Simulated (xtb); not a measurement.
Br₃Ge, charge +1, singlet, at a GFN2-xTB geometry (a state made from the parent by changing its charge). Base run: GFN0-xTB run with xtb.

Input for xtb:
```
$ xtb mol.xyz --gfn 0 --chrg 1 --json

# file mol.xyz
4

Br     2.15381486    -0.76656861     0.03488864
Ge     0.00000000     0.00000000     0.00000000
Br    -1.74104207    -1.48206826    -0.00304627
Br    -0.41277279     2.24863687    -0.03184237
```

Variants of this job, named by their change:

| change | ΔE vs base (kJ/mol) | HOMO-LUMO gap (eV) |
|---|---|---|
| base | 0.00 | 3.89 |
| etemp = 10 | 0.00 | 3.89 |
| etemp = 1000 | 0.00 | 3.89 |
| acc = 0.1 | 0.00 | 3.89 |
| etemp = 3000 | -0.11 | 3.89 |
| file = coord | 0.00 | 3.89 |
